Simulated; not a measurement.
# Nudged elastic band run: B$_{9}$IN$_{9}$

input.yaml

```yaml
crystal:
  lattice:
    - [7.53, 0.0, 0.0]
    - [-3.765, 6.521171, 0.0]
    - [0.0, 0.0, 12.0]
  atoms:
    - { symbol: B, position: [-0.0020218, 0.00215474, 0.07961106] }
    - { symbol: "N", position: [0.22012573, 0.1132255, 0.07938104] }
    - { symbol: B, position: [-0.00218366, 0.33553491, 0.07929922] }
    - { symbol: "N", position: [0.21991048, 0.44639541, 0.07913513] }
    - { symbol: B, position: [-0.00217939, 0.66860629, 0.07930426] }
    - { symbol: "N", position: [0.21991075, 0.7798418, 0.0791218] }
    - { symbol: B, position: [0.33120405, 0.00214723, 0.0795935] }
    - { symbol: "N", position: [0.55350945, 0.1134405, 0.07912176] }
    - { symbol: B, position: [0.33119651, 0.33537303, 0.07961108] }
    - { symbol: "N", position: [0.55351372, 0.44639675, 0.07914821] }
    - { symbol: B, position: [0.3287341, 0.66752997, 0.08158438] }
    - { symbol: "N", position: [0.5534638, 0.77988745, 0.08360191], spin: 0.11 }
    - { symbol: B, position: [0.66582127, 0.00461715, 0.08158437] }
    - { symbol: "N", position: [0.88695582, 0.11344076, 0.07913508] }
    - { symbol: B, position: [0.66474495, 0.33553063, 0.07930425] }
    - { symbol: "N", position: [0.8867928, 0.44655844, 0.07940685] }
    - { symbol: B, position: [0.66582666, 0.66752459, 0.08158401] }
    - { symbol: "N", position: [0.88695448, 0.77983753, 0.07914821] }
    - { symbol: I, position: [0.5531772, 0.78017522, 0.31882327], spin: 0.45 }
magnetization:
  spin_polarized: true
basis:
  ecutwfc: 420.0
kpoints:
  mp_grid: { grid: [2, 2, 1] }
hamiltonian:
  xc: lda
scf:
  occupations: { method: fermi_dirac, width: 0.05 }
  lower_state_search: "off"
neb:
  images: 5
  f_tol: 0.05
  initial_path: linear
  max_iterations: 67
  optimiser: lbfgs
  final_atoms:
    - { symbol: B, position: [-0.00084, 0.00085794, 0.08158401] }
    - { symbol: "N", position: [0.22028782, 0.11317088, 0.07914821] }
    - { symbol: B, position: [-0.00084539, 0.3379505, 0.08158437] }
    - { symbol: "N", position: [0.22028916, 0.44677411, 0.07913508] }
    - { symbol: B, position: [-0.00192171, 0.66886398, 0.07930425] }
    - { symbol: "N", position: [0.22012614, 0.77989179, 0.07940685] }
    - { symbol: B, position: [0.33115395, 0.00193964, 0.07930426] }
    - { symbol: "N", position: [0.55324409, 0.11317515, 0.0791218] }
    - { symbol: B, position: [0.33131154, 0.33548809, 0.07961106] }
    - { symbol: "N", position: [0.55345907, 0.44655885, 0.07938104] }
    - { symbol: B, position: [0.33114968, 0.66886826, 0.07929922] }
    - { symbol: "N", position: [0.55324382, 0.77972876, 0.07913513] }
    - { symbol: B, position: [0.66206744, 0.00086332, 0.08158438] }
    - { symbol: "N", position: [0.88679714, 0.1132208, 0.08360191] }
    - { symbol: B, position: [0.66453739, 0.33548058, 0.0795935] }
    - { symbol: "N", position: [0.88684279, 0.44677385, 0.07912176] }
    - { symbol: B, position: [0.66452985, 0.66870638, 0.07961108] }
    - { symbol: "N", position: [0.88684706, 0.7797301, 0.07914821] }
    - { symbol: I, position: [0.88651054, 1.11350857, 0.31882327] }
  order_check: true
```

Launched with:

```bash
$ dft run input.yaml --threads 2 --pin off --max-ram 5120MiB --backend cpu --events-out ev --progress --plain --runs-dir out
```

Output, in part (warnings, iteration lines):

```
NEB end point (image 0): max|allowed force component| = 5.560e-3 eV/Å (the criterion of neb.relax_end_points is 1.000e-2)
NEB end point (image 6): max|allowed force component| = 5.567e-3 eV/Å (the criterion of neb.relax_end_points is 1.000e-2)
NEB iter   1: max|band force component| = 3.959e-1 eV/Å  barrier→ = 0.1599 eV  barrier← = 0.1599 eV  CI = image 3  Δτ_max = 0.0057 Å  (114 SCF iters)
NEB iter   2: max|band force component| = 3.657e-1 eV/Å  barrier→ = 0.1539 eV  barrier← = 0.1539 eV  CI = image 3  Δτ_max = 0.0076 Å  (43 SCF iters)
NEB iter   3: max|band force component| = 3.422e-1 eV/Å  barrier→ = 0.1495 eV  barrier← = 0.1495 eV  CI = image 3  Δτ_max = 0.0322 Å  (38 SCF iters)
NEB iter   4: max|band force component| = 2.571e-1 eV/Å  barrier→ = 0.1371 eV  barrier← = 0.1371 eV  CI = image 3  Δτ_max = 0.0493 Å  (43 SCF iters)
NEB iter   5: max|band force component| = 2.176e-1 eV/Å  barrier→ = 0.1260 eV  barrier← = 0.1260 eV  CI = image 3  Δτ_max = 0.0457 Å  (40 SCF iters)
NEB iter   6: max|band force component| = 1.483e-1 eV/Å  barrier→ = 0.1183 eV  barrier← = 0.1183 eV  CI = image 3  Δτ_max = 0.0185 Å  (41 SCF iters)
NEB iter   7: max|band force component| = 8.083e-2 eV/Å  barrier→ = 0.1158 eV  barrier← = 0.1158 eV  CI = image 3  Δτ_max = 0.0086 Å  (38 SCF iters)
NEB iter   8: max|band force component| = 7.124e-2 eV/Å  barrier→ = 0.1149 eV  barrier← = 0.1149 eV  CI = image 3  Δτ_max = 0.0123 Å  (37 SCF iters)
NEB iter   9: max|band force component| = 8.464e-2 eV/Å  barrier→ = 0.1140 eV  barrier← = 0.1140 eV  CI = image 3  Δτ_max = 0.0012 Å  (37 SCF iters)
NEB iter  10: max|band force component| = 6.675e-2 eV/Å  barrier→ = 0.1138 eV  barrier← = 0.1138 eV  CI = image 3  Δτ_max = 0.0041 Å  (28 SCF iters)
NEB iter  11: max|band force component| = 5.605e-2 eV/Å  barrier→ = 0.1133 eV  barrier← = 0.1133 eV  CI = image 3  Δτ_max = 0.0055 Å  (34 SCF iters)
NEB iter  12: max|band force component| = 5.111e-2 eV/Å  barrier→ = 0.1128 eV  barrier← = 0.1128 eV  CI = image 3  Δτ_max = 0.0144 Å  (35 SCF iters)
NEB iter  13: max|band force component| = 5.820e-2 eV/Å  barrier→ = 0.1119 eV  barrier← = 0.1119 eV  CI = image 3  Δτ_max = 0.0011 Å  (38 SCF iters)
NEB iter  14: max|band force component| = 4.235e-2 eV/Å  barrier→ = 0.1117 eV  barrier← = 0.1117 eV  CI = image 3  Δτ_max = 0.0503 Å  (28 SCF iters)
NEB iter  15: max|band force component| = 5.670e-2 eV/Å  barrier→ = 0.1101 eV  barrier← = 0.1101 eV  CI = image 3  Δτ_max = 0.0618 Å  (10 SCF iters)
NEB iter  16: max|band force component| = 2.442e-2 eV/Å  barrier→ = 0.1096 eV  barrier← = 0.1096 eV  CI = image 3  CI's point: of a kind that is not told: the force calls were inconclusive, a negative curvature could not be distinguished from the path's own, the only one lies far off the path, or fixed occupations may fill a level only in part  Δτ_max = 0.0000 Å  (335 SCF iters)
```

It converged. The band force fell under the threshold earlier too, but the program's further tests of the path sent the band on. By the program's own check the climbing image is of a kind that is not told: the force calls were inconclusive, a negative curvature could not be distinguished from the path's own, the only one lies far off the path, or fixed occupations may fill a level only in part (lowest curvatures found: -0.21 and 0.07 eV/Å²). Limits of this set-up: coarse k mesh, slab without dipole correction, a typed lattice constant that wasn't relaxed here.

Final band:

```csv
image,path coordinate (Å),energy (eV)
0,0.00,0.000
1,0.42,0.024
2,0.85,0.085
3,1.27,0.110
4,1.69,0.085
5,2.11,0.024
6,2.54,0.000
```

Run time: 13 min on 2 threads of AMD EPYC 7B13 (Zen 3), with other jobs on the host, peak memory 2.1 GiB.
